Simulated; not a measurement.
All-electron atom: the bohrium ion Bh4+ in [Rn] 5f14 6d3 (the NIST ground configuration). All-electron calculation, Dirac Kohn-Sham, PBE, spin-unpolarised, spherical densities, point nucleus; open shells fill j = l - 1/2 first. Program: a radial shooting solver on a logarithmic mesh with Libxc functionals.

Normalised radial functions P(r) = r R(r) (large component), r in bohr:

| r | 6p1/2 | 5f5/2 | 5f7/2 |
|---|---|---|---|
| 0.001564 | 0.0452 | 0.0000 | 0.0000 |
| 0.002119 | 0.0574 | 0.0000 | 0.0000 |
| 0.002849 | 0.0731 | 0.0000 | 0.0000 |
| 0.003862 | 0.0941 | 0.0000 | 0.0000 |
| 0.005192 | 0.1200 | 0.0001 | 0.0000 |
| 0.007037 | 0.1522 | 0.0002 | 0.0001 |
| 0.009537 | 0.1880 | 0.0004 | 0.0003 |
| 0.01282 | 0.2193 | 0.0012 | 0.0009 |
| 0.01738 | 0.2335 | 0.0032 | 0.0025 |
| 0.02336 | 0.2074 | 0.0085 | 0.0069 |
| 0.03166 | 0.1139 | 0.0220 | 0.0187 |
| 0.04257 | -0.0484 | 0.0525 | 0.0462 |
| 0.05769 | -0.2373 | 0.1190 | 0.1075 |
| 0.07757 | -0.3161 | 0.2381 | 0.2201 |
| 0.1051 | -0.1459 | 0.4216 | 0.3980 |
| 0.1425 | 0.2311 | 0.6141 | 0.5920 |
| 0.1915 | 0.4361 | 0.6709 | 0.6631 |
| 0.2596 | 0.1076 | 0.4155 | 0.4348 |
| 0.349 | -0.4808 | -0.1706 | -0.1268 |
| 0.473 | -0.5371 | -0.8560 | -0.8085 |
| 0.636 | 0.1971 | -1.2084 | -1.1830 |
| 0.8619 | 0.9824 | -1.0907 | -1.0965 |
| 1.159 | 1.0858 | -0.7154 | -0.7390 |
| 1.57 | 0.6642 | -0.3429 | -0.3664 |
| 2.128 | 0.2385 | -0.1167 | -0.1303 |
| 2.862 | 0.0492 | -0.0269 | -0.0317 |
| 3.878 | 0.0046 | -0.0033 | -0.0042 |
| 5.214 | 0.0002 | -0.0002 | -0.0003 |

6p1/2: eigenvalue -106.45 eV, 4 radial nodes at r = 0.0394, 0.119, 0.274, 0.596 bohr, <r> = 1.14 bohr, 90 % of the charge inside 1.63 bohr. 5f5/2: eigenvalue -78.847 eV, 1 radial node at r = 0.324 bohr, <r> = 0.819 bohr, 90 % of the charge inside 1.26 bohr. 5f7/2: eigenvalue -74.750 eV, 1 radial node at r = 0.330 bohr, <r> = 0.840 bohr, 90 % of the charge inside 1.29 bohr.

Time and hardware: the run behind this took 0.26 s on one thread (processor not recorded).
